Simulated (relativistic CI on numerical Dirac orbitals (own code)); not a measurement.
**Line list: Forbidden lines, At⁴⁰⁺**

Calculated at this level of theory: Dirac-Coulomb-Breit CI, separate exchange-only KLI orbitals for each configuration, model QED, unscaled Slater integrals (own radial code, finite nucleus).

Configurations in the expansion (outside the closed core [Ar] 3d10): 4s²4p⁶4d⁹, 4s²4p⁶4d⁸4f, 4s²4p⁵4d¹⁰, 4s4p⁶4d¹⁰, 4s²4p⁵4d⁹4f, 4s4p⁶4d⁹4f, 4s²4p⁶4d⁸5s, 4s²4p⁶4d⁷4f5s, 4s²4p⁶4d⁸5p, 4s²4p⁶4d⁸5d, 4s²4p⁵4d⁹5s. Double excitations out of closed p, d and f shells are left out; levels of such configurations are missing from the list, as are those of other unlisted configurations, and high levels can miss mixing partners.

```tsv
λ vac (nm)	Lower	Upper	Type	A (s⁻¹)	E lower (cm⁻¹)	E upper (cm⁻¹)
4.2569	4s²4p⁶4d⁹ ²D5/2 [1]	4s²4p⁶4d⁸4f ⁴G°9/2 [41]	M2	2.19e+04	0	2349114
4.3498	4s²4p⁶4d⁹ ²D5/2 [1]	4s²4p⁶4d⁸4f ⁴H°9/2 [35]	M2	9.78e+03	0	2298964
4.6419	4s²4p⁶4d⁹ ²D5/2 [1]	4s²4p⁶4d⁸4f ²G°9/2 [22]	M2	2.70e+03	0	2154299
4.7959	4s²4p⁶4d⁹ ²D5/2 [1]	4s²4p⁶4d⁸4f ²G°9/2 [16]	M2	4.42e+04	0	2085133
4.8121	4s²4p⁶4d⁹ ²D5/2 [1]	4s²4p⁶4d⁸4f ²G°9/2 [15]	M2	6.29e+04	0	2078102
4.9482	4s²4p⁶4d⁹ ²D5/2 [1]	4s²4p⁶4d⁸4f ⁴G°9/2 [9]	M2	9.48e+03	0	2020954
28.998	4s²4p⁶4d⁸4f ⁴F°7/2 [5]	4s²4p⁶4d⁸4f ²G°9/2 [38]	M1	2.67e+04	1988352	2333203
32.026	4s²4p⁶4d⁸4f ⁴G°9/2 [9]	4s²4p⁶4d⁸4f ²G°9/2 [38]	M1	7.90e+04	2020954	2333203
32.195	4s²4p⁶4d⁸4f ⁴F°7/2 [5]	4s²4p⁶4d⁸4f ⁴H°9/2 [35]	M1	3.62e+04	1988352	2298964
33.268	4s²4p⁶4d⁸4f ²I°13/2 [7]	4s²4p⁶4d⁸4f ²K°13/2 [37]	M1	1.13e+05	2016441	2317028
33.664	4s²4p⁶4d⁸4f ⁴H°11/2 [10]	4s²4p⁶4d⁸4f ²G°9/2 [38]	M1	2.38e+04	2036153	2333203
34.007	4s²4p⁶4d⁸4f ²G°9/2 [16]	4s²4p⁶4d⁸4f ⁴H°11/2 [48]	M1	3.81e+04	2085133	2379193
34.286	4s²4p⁶4d⁸4f ⁴I°15/2 [13]	4s²4p⁶4d⁸4f ⁴I°13/2 [44]	M1	4.28e+05	2072775	2364438
34.571	4s²4p⁶4d⁹ ²D5/2 [1]	4s²4p⁶4d⁹ ²D3/2 [2]	M1	3.88e+05	0	289257
34.992	4s²4p⁶4d⁸4f ⁴H°13/2 [18]	4s²4p⁶4d⁸4f ⁴H°11/2 [48]	M1	2.93e+05	2093416	2379193
35.603	4s²4p⁶4d⁸4f ⁴H°11/2 [10]	4s²4p⁶4d⁸4f ²K°13/2 [37]	M1	6.97e+03	2036153	2317028
35.751	4s²4p⁶4d⁸4f ²G°7/2 [11]	4s²4p⁶4d⁸4f ²G°9/2 [38]	M1	1.28e+04	2053491	2333203
35.970	4s²4p⁶4d⁸4f ⁴G°9/2 [9]	4s²4p⁶4d⁸4f ⁴H°9/2 [35]	M1	5.70e+04	2020954	2298964
35.990	4s²4p⁶4d⁸4f ²I°13/2 [7]	4s²4p⁶4d⁸4f ⁴I°11/2 [34]	M1	4.16e+05	2016441	2294300
36.897	4s²4p⁶4d⁸4f ⁴H°13/2 [18]	4s²4p⁶4d⁸4f ⁴I°13/2 [44]	M1	5.37e+04	2093416	2364438
36.899	4s²4p⁶4d⁸4f ²G°9/2 [15]	4s²4p⁶4d⁸4f ⁴G°9/2 [41]	M1	9.18e+04	2078102	2349114
37.882	4s²4p⁶4d⁸4f ²G°9/2 [16]	4s²4p⁶4d⁸4f ⁴G°9/2 [41]	M1	2.87e+04	2085133	2349114
38.050	4s²4p⁶4d⁸4f ⁴H°11/2 [10]	4s²4p⁶4d⁸4f ⁴H°9/2 [35]	M1	3.24e+05	2036153	2298964
38.384	4s²4p⁶4d⁸4f ²H°11/2 [20]	4s²4p⁶4d⁸4f ⁴H°11/2 [48]	M1	6.98e+04	2118670	2379193
38.738	4s²4p⁶4d⁸4f ⁴H°11/2 [10]	4s²4p⁶4d⁸4f ⁴I°11/2 [34]	M1	1.75e+04	2036153	2294300
39.200	4s²4p⁶4d⁸4f ²G°9/2 [15]	4s²4p⁶4d⁸4f ²G°9/2 [38]	M1	4.01e+04	2078102	2333203
40.311	4s²4p⁶4d⁸4f ²G°9/2 [16]	4s²4p⁶4d⁸4f ²G°9/2 [38]	M1	6.67e+04	2085133	2333203
40.689	4s²4p⁶4d⁸4f ²H°11/2 [20]	4s²4p⁶4d⁸4f ⁴I°13/2 [44]	M1	3.10e+04	2118670	2364438
40.738	4s²4p⁶4d⁸4f ²G°7/2 [11]	4s²4p⁶4d⁸4f ⁴H°9/2 [35]	M1	1.28e+04	2053491	2298964
40.941	4s²4p⁶4d⁸4f ⁴I°15/2 [13]	4s²4p⁶4d⁸4f ²K°13/2 [37]	M1	3.85e+03	2072775	2317028
42.391	4s²4p⁶4d⁸4f ²F°7/2 [19]	4s²4p⁶4d⁸4f ⁴G°9/2 [41]	M1	2.93e+04	2113213	2349114
43.394	4s²4p⁶4d⁸4f ²H°11/2 [20]	4s²4p⁶4d⁸4f ⁴G°9/2 [41]	M1	6.67e+04	2118670	2349114
44.720	4s²4p⁶4d⁸4f ⁴H°13/2 [18]	4s²4p⁶4d⁸4f ²K°13/2 [37]	M1	4.65e+03	2093416	2317028
46.254	4s²4p⁶4d⁸4f ²G°9/2 [15]	4s²4p⁶4d⁸4f ⁴I°11/2 [34]	M1	1.45e+04	2078102	2294300
46.766	4s²4p⁶4d⁸4f ²G°9/2 [16]	4s²4p⁶4d⁸4f ⁴H°9/2 [35]	M1	1.13e+04	2085133	2298964
57.711	4s²4p⁶4d⁸4f ⁴G°11/2 [24]	4s²4p⁶4d⁸4f ⁴G°9/2 [41]	M1	6.53e+03	2175838	2349114
65.813	4s²4p⁶4d⁸4f ⁴G°7/2 [27]	4s²4p⁶4d⁸4f ⁴G°9/2 [41]	M1	5.42e+04	2197169	2349114
71.589	4s²4p⁶4d⁸4f ⁴H°11/2 [10]	4s²4p⁶4d⁸4f ⁴G°11/2 [24]	M1	5.24e+03	2036153	2175838
99.198	4s²4p⁶4d⁸4f ²G°7/2 [11]	4s²4p⁶4d⁸4f ²G°9/2 [22]	M1	6.39e+03	2053491	2154299
102.32	4s²4p⁶4d⁸4f ²G°9/2 [15]	4s²4p⁶4d⁸4f ⁴G°11/2 [24]	M1	3.67e+03	2078102	2175838
102.34	4s²4p⁶4d⁸4f ⁴G°9/2 [9]	4s²4p⁶4d⁸4f ²H°11/2 [20]	M1	5.19e+03	2020954	2118670
110.25	4s²4p⁶4d⁸4f ²G°9/2 [16]	4s²4p⁶4d⁸4f ⁴G°11/2 [24]	M1	3.30e+03	2085133	2175838
111.42	4s²4p⁶4d⁸4f ⁴F°7/2 [5]	4s²4p⁶4d⁸4f ²G°9/2 [15]	M1	2.32e+03	1988352	2078102
174.63	4s²4p⁶4d⁸4f ⁴H°11/2 [10]	4s²4p⁶4d⁸4f ⁴H°13/2 [18]	M1	2.00e+03	2036153	2093416
177.51	4s²4p⁶4d⁸4f ²I°13/2 [7]	4s²4p⁶4d⁸4f ⁴I°15/2 [13]	M1	2.34e+03	2016441	2072775
```

Terms are leading LS components. Brackets give the number of a level in order of energy, since labels repeat. The list gives strong lines, with weight on those to low levels, among the lowest 200 of 793 levels, so that lines to higher ones, which can be the strongest, are missing. Levels whose partners in the same complex of configurations lie outside the list can be far off, and so can their lines. Rates are taken at the computed energies, electric ones in the length gauge.

At this charge energies of transitions that change n are usually good to better than 1 %, and those within a shell (Δn = 0) to a few per cent.

LS names give the leading component of a level, which can be under half, so a name can repeat, a term be missing and a line seem to break the LS rules.

The run behind this took 0.8 s of wall time on one thread of Arm Neoverse V1. The host was shared, so the time is rough.
